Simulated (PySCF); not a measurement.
**Where the electron goes**

C7H8.
Geometry (GFN2-xTB, Å), atoms numbered from 1 in this order:
```
atom  x, y, z in Å
C1    -1.3047    1.3928    0.1012
C2    -0.9942    0.1022   -0.0497
C3    -2.0199   -0.9755   -0.2497
C4     0.3665   -0.3225   -0.0220
C5     1.2612   -1.3137   -0.0819
C6     1.7747    0.0203    0.1046
C7     2.7597    0.8718    0.2649
H8    -2.3254    1.7347    0.0895
H9    -0.5412    2.1380    0.2415
H10   -3.0238   -0.5602   -0.2412
H11   -1.9376   -1.7217    0.5395
H12   -1.8532   -1.4787   -1.2013
H13    1.4674   -2.3518   -0.1878
H14    3.7855    0.5450    0.2912
H15    2.5808    1.9273    0.3793
```

Computed, not measured: TDDFT PBE0/def2-SVPD, vertical, gas phase, core orbitals frozen in the response in PySCF.

Kohn–Sham orbitals with the atoms that hold most of them (Löwdin shares over 4%, at most four atoms; ? is withheld):

```json
{"orbital": "LUMO+2", "ε (eV)": "1.15", "atoms": "C5 19%, C6 18%, C7 14%, C2 11%"}
{"orbital": "LUMO+1", "ε (eV)": "0.68", "atoms": "C3 22%, C1 13%, C5 10%, H11 8%"}
{"orbital": "LUMO", "ε (eV)": "-1.46", "atoms": "C1 26%, C5 22%, C4 18%, C2 16%"}
{"orbital": "HOMO", "ε (eV)": "?", "atoms": "?"}
{"orbital": "HOMO-1", "ε (eV)": "-8.06", "atoms": "?"}
{"orbital": "HOMO-2", "ε (eV)": "-8.34", "atoms": "C6 26%, C4 17%, C5 15%, C7 14%"}
{"orbital": "HOMO-3", "ε (eV)": "-10.14", "atoms": "C5 30%, C4 25%, C6 12%, C7 9%"}
```

Which atoms hold the HOMO, and with what shares?

C7 (bonded to C and 2 H) 36%; C6 (bonded to 3 C) 22%; C5 (bonded to 2 C and H) 13%; C4 (bonded to 3 C) 10%.

Which atoms hold the HOMO-1, and with what shares?

C2 (bonded to 3 C) 30%; C1 (bonded to C and 2 H) 29%; C3 (bonded to C and 3 H) 8%; C6 (bonded to 3 C) 8%.

What is the HOMO energy, and the HOMO–LUMO gap?

ε(HOMO) = -5.87 eV; the gap is 4.41 eV (0.1621 hartree).

The HOMO–LUMO gap is 4.41 eV. Where does the response calculation put the lowest singlet, and from which orbitals?

S1 is at 3.61 eV (f = 0.098), 0.80 eV below the gap, made of HOMO→LUMO (96%). Without the coupling terms of the response equations the lowest excitation would equal the gap.

One configuration dominates each of S1, S2, S3 and S4. Which, and how do the shares of the two leading atoms of either orbital change from the occupied to the empty one?

- S1 (3.61 eV, f 0.098), HOMO→LUMO (96%): C7 36% → at most 16%, C6 22% → at most 16%, C1 at most 11% → 26%, C5 13% → 22%
- S2 (5.33 eV, f 0.0001), HOMO-2→LUMO (98%): C6 26% → at most 16%, C4 17% → 18%, C1 at most 15% → 26%, C5 15% → 22%
- S3 (5.57 eV, f 0.0052), HOMO→LUMO+1 (91%): C7 36% → at most 8%, C6 22% → at most 8%, C3 at most 11% → 22%, C1 at most 11% → 13%
- S4 (6.07 eV, f 0.321), HOMO-1→LUMO (91%): C2 30% → 16%, C1 29% → 26%, C5 at most 8% → 22%

Löwdin shares depend on the basis, the more so with diffuse functions.

One conformer stands for the species.

Run time: the TDDFT PBE0/def2-SVPD run behind this (15 atoms in its input) took 21 s of wall time on one thread of Arm Neoverse V2, with a peak memory of 0.84 GiB. The host was shared with other jobs.
